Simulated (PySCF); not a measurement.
C4H10Be, charge +2, singlet, geometry from GFN2-xTB of the parent state (such geometries of metal compounds can be far from the true shape) (a state made from the parent by changing its charge); HF/STO-3G (PySCF).

Input for PySCF:
```python
from pyscf import gto, scf

mol = gto.Mole()
mol.atom = '''
    Be   -0.090810    0.018725    0.200271
    C     1.320707   -0.711486    0.897724
    C     1.442516   -2.219689    0.603341
    H     1.375297   -0.608689    1.987489
    H     2.259150   -0.258076    0.558255
    H     1.493977   -2.408348   -0.466839
    H     0.588062   -2.766292    0.996696
    H     2.343121   -2.634096    1.059331
    C    -1.494221    0.747264   -0.515060
    C    -1.249628    2.179915   -1.028732
    H    -2.351340    0.809948    0.165053
    H    -1.893025    0.182582   -1.365698
    H    -0.471278    2.197469   -1.788595
    H    -0.940106    2.838883   -0.220306
    H    -2.156861    2.595690   -1.470105
'''
mol.basis = 'sto-3g'
mol.charge = 2
mol.spin = 0
mol.verbose = 4
mol.build()

mf = scf.RHF(mol)
mf.kernel()
```

**Question.** Write the output that PySCF gives for this input, abridged.

**Answer.** 
```
PySCF version 2.14.0

[INPUT] verbose = 4
[INPUT] num. atoms = 15
[INPUT] num. electrons = 36
[INPUT] charge = 2
[INPUT] spin (= nelec alpha-beta = 2S) = 0
[INPUT] symmetry False subgroup None
[INPUT] Mole.unit = angstrom
[INPUT] Symbol           X                Y                Z      unit          X                Y                Z       unit  Magmom
[...]
nuclear repulsion = 138.343995005929
number of shells = 25
number of NR pGTOs = 105
number of NR cGTOs = 35
basis = sto-3g
ecp = {}

******** <class 'pyscf.scf.hf.RHF'> ********
method = RHF
initial guess = minao
damping factor = 0
level_shift factor = 0
DIIS = <class 'pyscf.scf.diis.CDIIS'>
diis_start_cycle = 1
diis_space = 8
diis_damp = 0
SCF conv_tol = 1e-09
SCF conv_tol_grad = None
SCF max_cycles = 50
direct_scf = True
direct_scf_tol = 1e-13
Set gradient conv threshold to 3.16228e-05
Initial guess from minao.
init E= -170.330392620164
[...]
cycle= 1 E= -168.88006505126  delta_E= 1.45  |g|= 0.45  |ddm|= 4.25
[...]
cycle= 2 E= -168.951575992057  delta_E= -0.0715  |g|= 0.156  |ddm|= 0.788
[...]
cycle= 3 E= -168.9600477769  delta_E= -0.00847  |g|= 0.0352  |ddm|= 0.228
[...]
cycle= 4 E= -168.960595082771  delta_E= -0.000547  |g|= 0.0084  |ddm|= 0.0571
[...]
cycle= 5 E= -168.960677459255  delta_E= -8.24e-05  |g|= 0.00451  |ddm|= 0.0201
[...]
cycle= 6 E= -168.960723474566  delta_E= -4.6e-05  |g|= 0.00219  |ddm|= 0.0194
[...]
cycle= 7 E= -168.960741913717  delta_E= -1.84e-05  |g|= 0.000959  |ddm|= 0.0158
[...]
cycle= 8 E= -168.960746207506  delta_E= -4.29e-06  |g|= 0.000388  |ddm|= 0.00877
[...]
cycle= 9 E= -168.960746718141  delta_E= -5.11e-07  |g|= 5.93e-05  |ddm|= 0.0035
[...]
cycle= 10 E= -168.96074672584  delta_E= -7.7e-09  |g|= 2.41e-05  |ddm|= 0.000307
[...]
cycle= 11 E= -168.960746727826  delta_E= -1.99e-09  |g|= 1.59e-05  |ddm|= 0.000124
[...]
cycle= 12 E= -168.960746729176  delta_E= -1.35e-09  |g|= 8.61e-06  |ddm|= 0.00016
[...]
cycle= 13 E= -168.960746729373  delta_E= -1.96e-10  |g|= 1.68e-06  |ddm|= 7.05e-05
[...]
Extra cycle  E= -168.960746729375  delta_E= -2.39e-12  |g|= 1.18e-06  |ddm|= 4.5e-06
converged SCF energy = -168.960746729375
```
